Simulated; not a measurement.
Species: H3BNS, SMILES `N[B-]S` (charge -1, multiplicity 3).

Problem. Give a relaxed geometry from PBE0-D3(BJ)/def2-TZVPD.

Solution. One answer among several that fit: the end point of this relaxation (other conformers can exist; outside a Z-matrix the atoms follow the SMILES, hydrogens last).
Z-matrix (Å, degrees):
```
B
N 1 1.3804
H 2 1.0105 1 124.71
H 2 1.0149 3 113.54 1 179.98
S 1 1.7772 2 133.00 3 -0.01
H 5 1.3784 1 97.87 2 179.99
```
